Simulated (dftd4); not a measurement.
HF₂ (SMILES F.[F-]), charge -1, singlet, geometry from GFN2-xTB; D4 for tpssh (dftd4 4.2.0).

The dftd4 input:
```
$ dftd4 mol.xyz --func tpssh --charge -1 --json dftd4.json --noedisp --property

# file mol.xyz
3

F     -0.00000000    -0.00000000    -1.14069843
H      0.00000000     0.00000000     0.00000000
F      0.00000000     0.00000000     1.14069843
```

Question: What does dftd4 print? Leave out banner, timings and long lists.

Answer: 
```
                    ____  _____ _____     ____  _  _
      -------------|  _ \|  ___|_   _|---|  _ \| || |------------
     |             | | | | |_    | | ___ | | | | || |_           |
     |             | |_| |  _|   | ||___|| |_| |__   _|          |
     |             |____/|_|     |_|     |____/   |_|            |
     |             ===================================           |
     |            E. Caldeweyher, S. Ehlert & S. Grimme          |
     |          Mulliken Center for Theoretical Chemistry        |
     |                    University of Bonn                     |
      -----------------------------------------------------------

Rational (Becke-Johnson) damping: tpssh-D4-ATM
---------------------
  s6         1.0000
  s8         1.8590
  s9         1.0000
  a1         0.4429
  a2         4.6023
 alp        16.0000
--------------------

Atomic data, radii in Ångström:
------------------------------------------------------
   Z          R(cov)      r4/r2   hardness         EN
------------------------------------------------------
   9 F        0.8533     1.2638     0.6693     3.9800
   1 H        0.4267     1.0622     0.4726     2.2000
------------------------------------------------------

Atomic reference systems (in atomic units):
----------------------------------------------------------------------------
   Z        #      CN     q+Z       C6(AA)   #      CN     q+Z       C6(AA)
----------------------------------------------------------------------------
   9 F      1  0.0000  9.0000       9.7374   2  0.7408  8.7523      11.7796
   1 H      1  0.0000  1.0000       7.6362   2  0.8942  1.0000       3.0374
----------------------------------------------------------------------------

Atomic properties (in atomic units):
----------------------------------------------------------------------------
     #    Z              CN          q      C6(AA)        C8(AA)   alpha(0)
----------------------------------------------------------------------------
     1    9 F        0.6498    -0.6136     16.5955      283.9702     4.6957
     2    1 H        1.2993     0.2272      0.9645       11.6589     1.5332
     3    9 F        0.6498    -0.6136     16.5955      283.9702     4.6957
----------------------------------------------------------------------------

Molecular properties (in atomic units):
----------------------------------------
 molecular C6                  82.5653
 molecular C8                1366.4183
----------------------------------------

Dispersion energy:      -5.9467248474349E-04 Eh

[Info] JSON dump of results written to 'dftd4.json'
```
